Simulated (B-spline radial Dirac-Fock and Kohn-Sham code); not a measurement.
## Photoelectron lines of Th²⁺ at 9270 eV

System: the Th²⁺ ion, configuration 1s2 2s2 2p6 3s2 3p6 3d10 4s2 4p6 4d10 4f14 5s2 5p6 5d10 5f1 6s2 6p6 6d1.

These are calculated numbers from a radial B-spline solver; the model is independent-particle photoionisation in a Dirac-Hartree-Slater potential with a Latter tail, all multipoles, thresholds from Dirac-Fock ΔSCF. The asymmetry parameter β is from the dipole term alone. Kinetic energies are from the vacuum level. Open shells are spread statistically over j, without multiplet splitting.

```tsv
subshell	electrons	binding (eV)	kinetic (eV)	σ (kb)	β
M1 (3s)	2	5208.4	4061.6	5.81	1.84
M2 (3p1/2)	2	4854.7	4415.3	8.46	1.57
M3 (3p3/2)	4	4070.6	5199.4	16.1	1.67
M4 (3d3/2)	4	3510.0	5760.0	12.3	1.32
M5 (3d5/2)	6	3351.4	5918.6	15.8	1.23
N1 (4s)	2	1353.2	7916.8	1.79	1.86
N2 (4p1/2)	2	1194.5	8075.5	2.26	1.66
N3 (4p3/2)	4	990.7	8279.3	4.03	1.76
N4 (4d3/2)	4	735.9	8534.1	2.60	1.38
N5 (4d5/2)	6	698.3	8571.7	3.32	1.22
N6 (4f5/2)	6	361.9	8908.1	0.461	0.84
N7 (4f7/2)	8	352.6	8917.4	0.555	0.80
O1 (5s)	2	315.4	8954.6	0.460	1.86
O2 (5p1/2)	2	252.9	9017.1	0.533	1.67
O3 (5p3/2)	4	206.8	9063.2	0.922	1.78
O4 (5d3/2)	4	112.3	9157.7	0.477	1.38
O5 (5d5/2)	6	105.4	9164.6	0.604	1.22
O6 (5f5/2)	0.43	17.29	9252.7	0.00278	0.83
O7 (5f7/2)	0.57	16.82	9253.2	0.00326	0.79
P1 (6s)	2	63.85	9206.1	0.0944	1.86
P2 (6p1/2)	2	44.24	9225.8	0.0936	1.68
P3 (6p3/2)	4	36.35	9233.6	0.152	1.78
P4 (6d3/2)	0.4	16.82	9253.2	0.00436	1.38
P5 (6d5/2)	0.6	16.47	9253.5	0.00536	1.22
```

Branching ratios of the spin-orbit partners (statistical value in brackets): 3p 1.90 (2.00), 3d 1.29 (1.50), 4p 1.78 (2.00), 4d 1.28 (1.50), 4f 1.20 (1.33), 5p 1.73 (2.00), 5d 1.27 (1.50), 5f 1.17 (1.33), 6p 1.62 (2.00), 6d 1.23 (1.50).

Run: 9.1 s of CPU time on 1 thread of Neoverse-N1 (shared host), peak memory 0.47 GiB.
